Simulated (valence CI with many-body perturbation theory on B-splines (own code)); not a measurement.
Rn80+: key properties

Level of theory: configuration interaction combined with many-body perturbation theory (CI+MBPT): four valence electrons over a frozen Dirac-Fock core [He], radial functions for each j: 11 s, 11 p, 9 d, 7 f, 5 g, 2 h, 1 i, with the one-electron correlation potential Σ1, the two-electron term Σ2, the three-electron term Σ3, Breit, model QED; selected CI, second order for the rest (own B-spline code, finite nucleus).

The last digits are not significant, and no measured levels were compared; by estimate large intervals hold to a few tenths of a per cent, small ones and those within an open d or f shell to about a per cent.

Levels are named by their leading jj configuration (3d3/2^4 stands for four electrons in 3d with j = 3/2), which in mixed levels can hold well under half, so a name can repeat and another be missing.

Rates and lifetimes use the calculated energies. Strong lines usually hold to 10 to 20 %, long lifetimes can be off by a factor of two.

Task: What is the ground level?

Result: (2s^2 2p1/2^2) J=0, composition 68 % 2s2 2p2 3P + 32 % 2s2 2p2 1S.

Task: Among levels below 19430 eV, which E1 lines absorb most strongly from the ground level?

Result: to (2s^2 2p1/2 3d3/2) J=1 at 0.07724 nm, f = 1.03; to (2s 2p1/2^2 2p3/2) J=1 at 0.3680 nm, f = 0.353; to (2s 2p1/2^2 3p1/2) J=1 at 0.08029 nm, f = 0.296.

Task: How well does LS coupling describe the low levels?

Result: Among the lowest 20 levels the leading LS term, summed over configurations, holds 67 % on average. For single configurations the figures are 67 % in LS and 100 % in jj coupling. Terms mix most in the J = 1 level at 3369 eV, where the leading one holds 32 %.

Task: Name the longest-lived excited levels whose lifetime is computed, and their main decay.

Result: (2s^2 2p1/2 2p3/2) J=2 at 2888 eV lives 698 ps, mostly by E2 to (2s^2 2p1/2^2) J=0; (2s 2p1/2^2 2p3/2) J=2 at 3261 eV lives 20.0 ps, mostly by E1 to (2s^2 2p1/2 2p3/2) J=1; (2s^2 2p1/2 2p3/2) J=1 at 2870 eV lives 7.18 ps, mostly by M1 to (2s^2 2p1/2^2) J=0.

Task: What are the static dipole polarisabilities of the lowest levels?

Result: (2s^2 2p1/2^2) J=0 2.97e-05 bohr³, of which the core gives 1.04e-07.

The run behind this took 3.4 min of wall time on one thread of Arm Neoverse V2. The host was shared with other jobs, which can slow a run.
